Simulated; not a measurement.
Start from `C=C(F)C=C(F)F` and change one atom or group to get `C[SiH2]C=C(F)F`.

PBE0-D4/def2-TZVP geometries, multiplicity 1. Each molecule was computed in one conformer, which needn't be the lowest.

```tsv
property	`C=C(F)C=C(F)F`
size of the dipole moment (ωB97M-V/def2-TZVPP) / D	1.73
LUMO energy (B3LYP/def2-TZVPP) / eV	-1.14
HOMO energy (PBE/def2-TZVPP) / eV	-5.80
HOMO energy (PBE0/def2-TZVPP) / eV	-6.93
LUMO energy (PBE/def2-TZVPP) / eV	-1.78
HOMO–LUMO gap (PBE0/def2-TZVPP) / eV	6.04
```

Q: Give the same properties after the change, and the shifts. (Estimate.)

A: Computed: 
| property | `C[SiH2]C=C(F)F` | shift |
| --- | --- | --- |
| size of the dipole moment (ωB97M-V/def2-TZVPP) / D | 0.91 | -0.82 |
| LUMO energy (B3LYP/def2-TZVPP) / eV | -0.48 | 0.66 |
| HOMO energy (PBE/def2-TZVPP) / eV | -6.42 | -0.62 |
| HOMO energy (PBE0/def2-TZVPP) / eV | -7.68 | -0.75 |
| LUMO energy (PBE/def2-TZVPP) / eV | -1.16 | 0.62 |
| HOMO–LUMO gap (PBE0/def2-TZVPP) / eV | 7.45 | 1.41 |

With PBE0 the HOMO falls by 0.75 eV and the LUMO rises by 0.66 eV, so the gap widens by about 1.41 eV. PBE moves the HOMO by -0.62 eV and ωB97M-V by -0.88 eV. Dipoles are sizes alone; their direction can turn.

B3LYP here is the variant with VWN-RPA as its local correlation; programs differ in this.

Positive LUMOs are unbound, so they and the gaps depend on the basis.

Wall-clock times of runs on species here (10 to 12 atoms): PBE0-D4/def2-TZVPP single point (2 runs), 3.2 to 6 s each; B97M-V/def2-TZVPP single point, 9.5 s; PBE0-D4/def2-TZVP relaxation (2 runs), 28 to 45 s each; PBE0-D4/def2-TZVP vibrational analysis, 3 min. They ran on 4 threads of Arm Neoverse N1 or Arm Neoverse V1. The hosts were shared, so the times are rough. The program was a development build.
